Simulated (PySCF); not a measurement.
PySCF job for H₈NSi₃, SMILES [SiH3]N([SiH2])[SiH3], multiplicity 2, PBE0/def2-TZVP. Geometry: B3LYP-D3(BJ)/def2-SVP. The isomer is the one that the SMILES or the coordinates give; other isomers of the formula were not compared.

```python
import numpy as np
from pyscf import gto, scf, dft, lo
from pyscf.data import radii
from pyscf.prop.polarizability import uks as pol

mol = gto.M(
    atom='''
    Si   -1.56490739    0.91251077   -0.04088613
    N    -0.04692804    0.01444485   -0.00470205
    Si    0.01702134   -1.68388779   -0.48025490
    Si    1.44922896    0.84144104    0.44057046
    H    -2.66563027    0.08060614    0.55023040
    H    -1.35902998    2.15347105    0.77921111
    H     0.85807824   -1.87434597   -1.69705845
    H    -1.37494230   -2.12906768   -0.76861661
    H     0.59178727   -2.51531662    0.61685736
    H     1.50698966    1.11362293    1.90541150
    H     1.56708973    2.13664571   -0.28802401
    H     2.58535343   -0.04762583    0.06289119
    ''',
    basis='def2-TZVP',
    charge=0,
    spin=1,
    max_memory=1600,
    verbose=4,
)
mf = dft.UKS(mol, xc='pbe0').density_fit(auxbasis='def2-universal-jkfit')
mf.grids.level = 3
mf.conv_tol = 1e-10
mf.max_cycle = 100
mf.kernel()
fine, coarse = mf.grids, dft.Grids(mol).set(level=1).build(with_non0tab=True)
for _ in range(3):  # follow internal instabilities
    mf.grids = coarse
    mo, _, stable, _ = mf.stability(return_status=True, nroots=4)
    mf.grids = fine
    if stable:
        break
    mf.kernel(mf.make_rdm1(mo, mf.mo_occ))
mf.analyze()

# [left out here: the lines that compute and print the populations, bond orders and multipoles]
```

Log of the run:

```
PySCF version 2.14.0

[INPUT] verbose = 4
[INPUT] num. atoms = 12
[INPUT] num. electrons = 57
[INPUT] charge = 0
[INPUT] spin (= nelec alpha-beta = 2S) = 1
[INPUT] symmetry False subgroup None
[INPUT] Mole.unit = angstrom
[INPUT] Symbol           X                Y                Z      unit          X                Y                Z       unit  Magmom
[INPUT]  1 Si    -1.564907390000   0.912510770000  -0.040886130000 AA   -2.957246377408   1.724395441016  -0.077263587993 Bohr   0.0
[INPUT]  2 N     -0.046928040000   0.014444850000  -0.004702050000 AA   -0.088681143163   0.027296810410  -0.008885586724 Bohr   0.0
[INPUT]  3 Si     0.017021340000  -1.683887790000  -0.480254900000 AA    0.032165670873  -3.182086747599  -0.907550230980 Bohr   0.0
[INPUT]  4 Si     1.449228960000   0.841441040000   0.440570460000 AA    2.738645826188   1.590093115569   0.832557507974 Bohr   0.0
[INPUT]  5 H     -2.665630270000   0.080606140000   0.550230400000 AA   -5.037311159650   0.152323528558   1.039784761410 Bohr   0.0
[INPUT]  6 H     -1.359029980000   2.153471050000   0.779211110000 AA   -2.568194457273   4.069470501680   1.472495591118 Bohr   0.0
[INPUT]  7 H      0.858078240000  -1.874345970000  -1.697058450000 AA    1.621532867049  -3.542000545982  -3.206975687879 Bohr   0.0
[INPUT]  8 H     -1.374942300000  -2.129067680000  -0.768616610000 AA   -2.598264384080  -4.023354815863  -1.452474887692 Bohr   0.0
[INPUT]  9 H      0.591787270000  -2.515316620000   0.616857360000 AA    1.118315864304  -4.753259528367   1.165691468322 Bohr   0.0
[INPUT] 10 H      1.506989660000   1.113622930000   1.905411500000 AA    2.847797729951   2.104442343736   3.600705889597 Bohr   0.0
[INPUT] 11 H      1.567089730000   2.136645710000  -0.288024010000 AA    2.961370402319   4.037675217127  -0.544286496199 Bohr   0.0
[INPUT] 12 H      2.585353430000  -0.047625830000   0.062891190000 AA    4.885609917905  -0.089999775155   0.118847124748 Bohr   0.0

nuclear repulsion = 276.998270153252
number of shells = 82
number of NR pGTOs = 299
number of NR cGTOs = 190
basis = def2-TZVP
ecp = {}


[settings echo left out]
init E= -927.509345813087
  alpha nocc = 29  HOMO = -0.165295615939577  LUMO = -0.0603808325728394
  beta  nocc = 28  HOMO = -0.321542494456838  LUMO = -0.165295615939577

WARN: HOMO -0.165295615939577 >= LUMO -0.165295615939577

cycle= 1 E= -927.613926325429  delta_E= -0.105  |g|= 0.311  |ddm|= 1.79
  alpha nocc = 29  HOMO = -0.180916584747671  LUMO = -0.00206005309823354
  beta  nocc = 28  HOMO = -0.228795572848043  LUMO = -0.0811363101659452
  HOMO = -0.180916584748  LUMO = -0.0811363101659  gap/eV = 2.71516
cycle= 2 E= -927.539434155567  delta_E= 0.0745  |g|= 0.502  |ddm|= 0.465
  alpha nocc = 29  HOMO = -0.215160771024038  LUMO = -0.0177637439324201
  beta  nocc = 28  HOMO = -0.30180138931869  LUMO = -0.092988049238599
  HOMO = -0.215160771024  LUMO = -0.0929880492386  gap/eV = 3.32449
cycle= 3 E= -927.652408594119  delta_E= -0.113  |g|= 0.0599  |ddm|= 0.328
  alpha nocc = 29  HOMO = -0.211561091264876  LUMO = -0.0126205906224897
  beta  nocc = 28  HOMO = -0.291411202758091  LUMO = -0.0844782401244899
  HOMO = -0.211561091265  LUMO = -0.0844782401245  gap/eV = 3.45810
cycle= 4 E= -927.654134712215  delta_E= -0.00173  |g|= 0.0115  |ddm|= 0.0523
  alpha nocc = 29  HOMO = -0.214526730219411  LUMO = -0.0138808455683659
  beta  nocc = 28  HOMO = -0.293789161860111  LUMO = -0.0839691031586796
  HOMO = -0.214526730219  LUMO = -0.0839691031587  gap/eV = 3.55265
cycle= 5 E= -927.654217152706  delta_E= -8.24e-05  |g|= 0.00212  |ddm|= 0.0167
  alpha nocc = 29  HOMO = -0.2146257677378  LUMO = -0.0134738391914695
  beta  nocc = 28  HOMO = -0.293385701986033  LUMO = -0.0833830142360981
  HOMO = -0.214625767738  LUMO = -0.0833830142361  gap/eV = 3.57130
cycle= 6 E= -927.654222353879  delta_E= -5.2e-06  |g|= 0.000862  |ddm|= 0.00423
  alpha nocc = 29  HOMO = -0.214575965450322  LUMO = -0.0134438566119854
  beta  nocc = 28  HOMO = -0.29334901135816  LUMO = -0.0831139261329028
  HOMO = -0.21457596545  LUMO = -0.0831139261329  gap/eV = 3.57726
cycle= 7 E= -927.654223177123  delta_E= -8.23e-07  |g|= 0.000275  |ddm|= 0.00148
  alpha nocc = 29  HOMO = -0.214667809365494  LUMO = -0.0134696565657677
  beta  nocc = 28  HOMO = -0.293413121524203  LUMO = -0.0831620368056463
  HOMO = -0.214667809365  LUMO = -0.0831620368056  gap/eV = 3.57845
cycle= 8 E= -927.654223268277  delta_E= -9.12e-08  |g|= 8.82e-05  |ddm|= 0.000593
  alpha nocc = 29  HOMO = -0.214650612221263  LUMO = -0.0134602590711239
  beta  nocc = 28  HOMO = -0.293412442253938  LUMO = -0.0831456932521206
  HOMO = -0.214650612221  LUMO = -0.0831456932521  gap/eV = 3.57843
cycle= 9 E= -927.654223277762  delta_E= -9.48e-09  |g|= 3.36e-05  |ddm|= 0.000164
  alpha nocc = 29  HOMO = -0.214650761673553  LUMO = -0.0134562066778656
  beta  nocc = 28  HOMO = -0.293412174191118  LUMO = -0.0831464209978918
  HOMO = -0.214650761674  LUMO = -0.0831464209979  gap/eV = 3.57842
[...]
pop of  1 N 4f-1      0.00018 | 0.00019
pop of  1 N 4f+0      0.00024 | 0.00023
pop of  1 N 4f+1      0.00016 | 0.00017
pop of  1 N 4f+2      0.00007 | 0.00007
pop of  1 N 4f+3      0.00001 | 0.00001
pop of  2 Si 1s        0.99999 | 0.99999
pop of  2 Si 2s        0.99986 | 0.99986
pop of  2 Si 3s        0.52583 | 0.52643
pop of  2 Si 4s        0.00160 | 0.00157
pop of  2 Si 5s        0.00009 | 0.00009
pop of  2 Si 2px       0.99994 | 0.99994
pop of  2 Si 2py       0.99994 | 0.99994
pop of  2 Si 2pz       0.99994 | 0.99994
pop of  2 Si 3px       0.42361 | 0.42387
pop of  2 Si 3py       0.29297 | 0.29472
pop of  2 Si 3pz       0.41649 | 0.41706
pop of  2 Si 4px       0.00386 | 0.00381
pop of  2 Si 4py       0.00407 | 0.00409
pop of  2 Si 4pz       0.00484 | 0.00485
pop of  2 Si 5px       0.00025 | 0.00025
pop of  2 Si 5py       0.00050 | 0.00050
pop of  2 Si 5pz       0.00031 | 0.00029
pop of  2 Si 6px       0.00002 | 0.00002
pop of  2 Si 6py       0.00005 | 0.00005
pop of  2 Si 6pz       0.00002 | 0.00002
pop of  2 Si 3dxy      0.00250 | 0.00252
pop of  2 Si 3dyz      0.00820 | 0.00704
pop of  2 Si 3dz^2     0.00442 | 0.00392
pop of  2 Si 3dxz      0.00366 | 0.00352
pop of  2 Si 3dx2-y2    0.00468 | 0.00453
pop of  2 Si 4dxy      0.00103 | 0.00100
pop of  2 Si 4dyz      0.00073 | 0.00072
pop of  2 Si 4dz^2     0.00044 | 0.00043
pop of  2 Si 4dxz      0.00095 | 0.00090
pop of  2 Si 4dx2-y2    0.00082 | 0.00082
pop of  2 Si 4f-3      0.00021 | 0.00019
pop of  2 Si 4f-2      0.00013 | 0.00017
pop of  2 Si 4f-1      0.00021 | 0.00020
pop of  2 Si 4f+0      0.00008 | 0.00008
pop of  2 Si 4f+1      0.00034 | 0.00034
pop of  2 Si 4f+2      0.00025 | 0.00023
pop of  2 Si 4f+3      0.00008 | 0.00008
pop of  3 Si 1s        0.99999 | 0.99999
pop of  3 Si 2s        0.99986 | 0.99986
pop of  3 Si 3s        0.52647 | 0.52623
pop of  3 Si 4s        0.00159 | 0.00157
pop of  3 Si 5s        0.00009 | 0.00009
pop of  3 Si 2px       0.99994 | 0.99994
pop of  3 Si 2py       0.99994 | 0.99994
pop of  3 Si 2pz       0.99994 | 0.99994
pop of  3 Si 3px       0.31627 | 0.31615
pop of  3 Si 3py       0.39991 | 0.39649
pop of  3 Si 3pz       0.42079 | 0.42016
pop of  3 Si 4px       0.00399 | 0.00393
pop of  3 Si 4py       0.00407 | 0.00403
pop of  3 Si 4pz       0.00481 | 0.00473
pop of  3 Si 5px       0.00048 | 0.00047
pop of  3 Si 5py       0.00028 | 0.00027
pop of  3 Si 5pz       0.00029 | 0.00026
pop of  3 Si 6px       0.00004 | 0.00004
pop of  3 Si 6py       0.00003 | 0.00003
pop of  3 Si 6pz       0.00002 | 0.00002
pop of  3 Si 3dxy      0.00465 | 0.00416
pop of  3 Si 3dyz      0.00417 | 0.00377
pop of  3 Si 3dz^2     0.00543 | 0.00523
pop of  3 Si 3dxz      0.00554 | 0.00536
pop of  3 Si 3dx2-y2    0.00295 | 0.00296
pop of  3 Si 4dxy      0.00110 | 0.00110
pop of  3 Si 4dyz      0.00055 | 0.00058
pop of  3 Si 4dz^2     0.00102 | 0.00103
pop of  3 Si 4dxz      0.00023 | 0.00020
pop of  3 Si 4dx2-y2    0.00106 | 0.00103
pop of  3 Si 4f-3      0.00030 | 0.00030
pop of  3 Si 4f-2      0.00011 | 0.00004
pop of  3 Si 4f-1      0.00021 | 0.00016
pop of  3 Si 4f+0      0.00049 | 0.00050
pop of  3 Si 4f+1      0.00011 | 0.00010
pop of  3 Si 4f+2      0.00008 | 0.00007
pop of  3 Si 4f+3      0.00008 | 0.00007
pop of  4 H 1s        0.55466 | 0.51788
pop of  4 H 2s        0.00165 | 0.00164
pop of  4 H 3s        0.00058 | 0.00031
pop of  4 H 2px       0.00100 | 0.00101
pop of  4 H 2py       0.00070 | 0.00072
pop of  4 H 2pz       0.00017 | 0.00042
pop of  5 H 1s        0.54915 | 0.52668
pop of  5 H 2s        0.00162 | 0.00162
pop of  5 H 3s        0.00039 | 0.00026
pop of  5 H 2px       0.00008 | 0.00009
pop of  5 H 2py       0.00130 | 0.00128
pop of  5 H 2pz       0.00040 | 0.00070
pop of  6 H 1s        0.54780 | 0.54672
pop of  6 H 2s        0.00174 | 0.00171
pop of  6 H 3s        0.00058 | 0.00056
pop of  6 H 2px       0.00075 | 0.00073
pop of  6 H 2py       0.00009 | 0.00008
pop of  6 H 2pz       0.00138 | 0.00139
pop of  7 H 1s        0.54223 | 0.54236
pop of  7 H 2s        0.00167 | 0.00164
pop of  7 H 3s        0.00029 | 0.00029
pop of  7 H 2px       0.00167 | 0.00167
pop of  7 H 2py       0.00022 | 0.00021
pop of  7 H 2pz       0.00011 | 0.00009
pop of  8 H 1s        0.54707 | 0.54603
pop of  8 H 2s        0.00171 | 0.00171
pop of  8 H 3s        0.00054 | 0.00053
pop of  8 H 2px       0.00037 | 0.00035
pop of  8 H 2py       0.00061 | 0.00062
pop of  8 H 2pz       0.00122 | 0.00120
pop of  9 H 1s        0.54738 | 0.54571
pop of  9 H 2s        0.00177 | 0.00176
pop of  9 H 3s        0.00063 | 0.00055
pop of  9 H 2px       0.00007 | 0.00008
pop of  9 H 2py       0.00008 | 0.00008
pop of  9 H 2pz       0.00210 | 0.00207
pop of  10 H 1s        0.54655 | 0.54287
pop of  10 H 2s        0.00183 | 0.00171
pop of  10 H 3s        0.00058 | 0.00042
pop of  10 H 2px       0.00008 | 0.00007
pop of  10 H 2py       0.00158 | 0.00152
pop of  10 H 2pz       0.00052 | 0.00051
pop of  11 H 1s        0.54385 | 0.54356
pop of  11 H 2s        0.00168 | 0.00169
pop of  11 H 3s        0.00032 | 0.00032
pop of  11 H 2px       0.00116 | 0.00116
pop of  11 H 2py       0.00069 | 0.00070
pop of  11 H 2pz       0.00014 | 0.00014
In total            29.00000 | 28.00000
 [note: PySCF takes these on meta-Lowdin orbitals]
 ** Mulliken atomic charges   ( Nelec_alpha | Nelec_beta ) **
charge of  0Si =      0.40910  (     7.20693      6.38397 )
charge of  1N =     -0.83633  (     3.97052      3.86581 )
charge of  2Si =      0.59309  (     6.70291      6.70400 )
charge of  3Si =      0.59232  (     6.70690      6.70079 )
charge of  4H =     -0.08075  (     0.55877      0.52198 )
charge of  5H =     -0.08359  (     0.55295      0.53064 )
charge of  6H =     -0.10353  (     0.55234      0.55119 )
charge of  7H =     -0.09245  (     0.54618      0.54626 )
charge of  8H =     -0.10195  (     0.55151      0.55044 )
charge of  9H =     -0.10227  (     0.55202      0.55025 )
charge of  10H =     -0.09824  (     0.55113      0.54710 )
charge of  11H =     -0.09540  (     0.54784      0.54756 )
Dipole moment(X, Y, Z, Debye):  0.23686, -0.13903,  0.01767
Mulliken charges [ 0.0925 -0.3517  0.1935  0.192  -0.0035 -0.0058 -0.0222 -0.0166 -0.0211
 -0.0221 -0.0174 -0.0175] spin [ 8.133e-01  8.010e-02  5.000e-04  8.400e-03  5.360e-02  3.620e-02
  1.400e-03 -6.000e-04  1.200e-03  2.400e-03  3.300e-03  2.000e-04]
lowdin charges [ 0.13   -0.2228  0.1735  0.1782 -0.0317 -0.0286 -0.0369 -0.0277 -0.0361
 -0.0377 -0.0332 -0.0272] spin [ 8.218e-01  8.930e-02  1.120e-02  1.870e-02  3.260e-02  2.360e-02
  6.000e-04 -2.000e-04  7.000e-04  5.000e-04  1.200e-03  1.000e-04]
meta_lowdin charges [ 0.4091 -0.8363  0.5931  0.5923 -0.0808 -0.0836 -0.1035 -0.0924 -0.1019
 -0.1023 -0.0982 -0.0954] spin [ 8.230e-01  1.047e-01 -1.100e-03  6.100e-03  3.680e-02  2.230e-02
  1.100e-03 -1.000e-04  1.100e-03  1.800e-03  4.000e-03  3.000e-04]
bond order Si1-N2: Mayer 1.117, Wiberg (Lowdin) 1.411
bond order Si1-Si3: Mayer 0.078, Wiberg (Lowdin) 0.241
bond order N2-Si3: Mayer 1.071, Wiberg (Lowdin) 1.307
bond order Si1-Si4: Mayer 0.085, Wiberg (Lowdin) 0.247
bond order N2-Si4: Mayer 1.067, Wiberg (Lowdin) 1.299
bond order Si3-Si4: Mayer 0.076, Wiberg (Lowdin) 0.225
bond order Si1-H5: Mayer 0.936, Wiberg (Lowdin) 0.964
bond order Si1-H6: Mayer 0.936, Wiberg (Lowdin) 0.951
bond order Si3-H7: Mayer 0.944, Wiberg (Lowdin) 0.957
bond order Si3-H8: Mayer 0.949, Wiberg (Lowdin) 0.941
bond order Si3-H9: Mayer 0.945, Wiberg (Lowdin) 0.955
bond order Si4-H10: Mayer 0.944, Wiberg (Lowdin) 0.960
bond order Si4-H11: Mayer 0.945, Wiberg (Lowdin) 0.952
bond order Si4-H12: Mayer 0.946, Wiberg (Lowdin) 0.938
dipole / D [ 0.2369 -0.139   0.0177] traceless quadrupole (Buckingham) / D A [[ 0.5874  0.5615  0.0609]
 [ 0.5615  0.7114  0.6071]
 [ 0.0609  0.6071 -1.2987]]
ESP charges [-0.0288 -0.1461  0.1918  0.1858  0.0088  0.0123 -0.0454 -0.0272 -0.0422
 -0.0433 -0.0319 -0.0337]
Isotropic polarizability 87.8448157209
Polarizability anisotropy 20.0836568482
 [note: both in bohr^3. PySCF forms this anisotropy from the diagonal elements only; the off-diagonal ones (xy -2.24, xz 1.63, yz 4.94) make the rotation-invariant anisotropy larger]
```

The run converged.

Cost: about 6 core-minutes (a rough figure).
